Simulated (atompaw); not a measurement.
Logarithmic derivatives: Ga (Z = 31), PAW (atompaw)

```json
{
  "Element": "gallium (Ga)",
  "Generator": "atompaw 4.2.0.5",
  "Type": "PAW",
  "Functional": "LDA (PW92)",
  "Relativity": "non-relativistic",
  "Frozen core": "[Ne]",
  "Valence charge": "21",
  "Reference configuration": "3s2 3p6 3d10 4s1.75 4p1.25",
  "Partial waves": "3s (bound): rc 0.90 bohr; 4s (bound): rc 1.05 bohr; 3p (bound): rc 0.95 bohr; 4p (bound): rc 1.25 bohr; 3d (bound): rc 1.25 bohr; 3d channel at 1.5 Ry: rc 1.25 bohr",
  "Local potential": "troulliermartins scheme with l = 3 at 0 Ry, radius 1.25 bohr",
  "Core correction": "smooth core density matched at 1.10 bohr",
  "Augmentation charge": "besselshape compensation charge, radius 1.20 bohr; PAW radius 1.25 bohr; waves and projectors: custom polynom2 7 10 vanderbiltortho"
}
```

The phase is arctan(r·u′/u) with u = r·R(r), unwrapped; energies in Ry, scanned from -13 to 5 Ry. A pole is an energy at which the radial function vanishes at the test radius. The pseudo phase is shifted by a multiple of π to meet the all-electron one at the reference energy, and phase errors are pseudo minus all-electron; the curves can meet again beyond the range given. Levels narrower than the energy grid can be missing from the lists of poles.

```json
{"channel": "s", "radius (bohr)": "1.26", "reference energy (Ry)": "-0.68", "poles, all-electron": "-9.73", "poles, pseudo": "-9.73", "unbroken range about the reference energy with phases within 0.05 rad": "the whole range", "phase error 1 Ry above the reference energy (rad)": "-0.000"}
{"channel": "p", "radius (bohr)": "1.26", "reference energy (Ry)": "-0.22", "poles, all-electron": "-6.23", "poles, pseudo": "-6.24", "unbroken range about the reference energy with phases within 0.05 rad": "below 2.2", "phase error 1 Ry above the reference energy (rad)": "-0.003"}
{"channel": "d", "radius (bohr)": "1.26", "reference energy (Ry)": "-1.51", "poles, all-electron": "-0.11", "poles, pseudo": "-0.11", "unbroken range about the reference energy with phases within 0.05 rad": "the whole range", "phase error 1 Ry above the reference energy (rad)": "+0.000"}
```

A Bessel basis up to 400 Ry misses an occupied level by 0.16 Ry, so cutoffs and ghosts were not judged.

Phases in the p channel:

```tsv
E (Ry)	all-electron	pseudo
-13.00	1.294	1.281
-12.52	1.282	1.269
-12.04	1.268	1.255
-11.56	1.252	1.238
-11.08	1.232	1.217
-10.60	1.205	1.190
-10.12	1.169	1.153
-9.64	1.117	1.099
-9.16	1.031	1.010
-8.68	0.865	0.840
-8.20	0.448	0.416
-7.72	-0.541	-0.554
-7.24	-1.206	-1.206
-6.76	-1.448	-1.449
-6.28	-1.562	-1.565
-5.80	-1.629	-1.632
-5.32	-1.674	-1.678
-4.84	-1.708	-1.713
-4.36	-1.736	-1.740
-3.88	-1.760	-1.764
-3.40	-1.781	-1.785
-2.92	-1.802	-1.805
-2.44	-1.822	-1.825
-1.96	-1.842	-1.844
-1.48	-1.863	-1.864
-1.00	-1.884	-1.885
-0.52	-1.908	-1.908
-0.04	-1.933	-1.933
0.44	-1.962	-1.963
0.92	-1.994	-1.998
1.40	-2.031	-2.042
1.88	-2.074	-2.100
2.36	-2.126	-2.183
2.84	-2.188	-2.319
3.32	-2.264	-2.587
3.80	-2.359	-3.218
4.28	-2.479	-4.104
4.76	-2.632	-4.557
```

The atompaw run behind this took 2.4 s of wall time on one thread (processor not recorded).
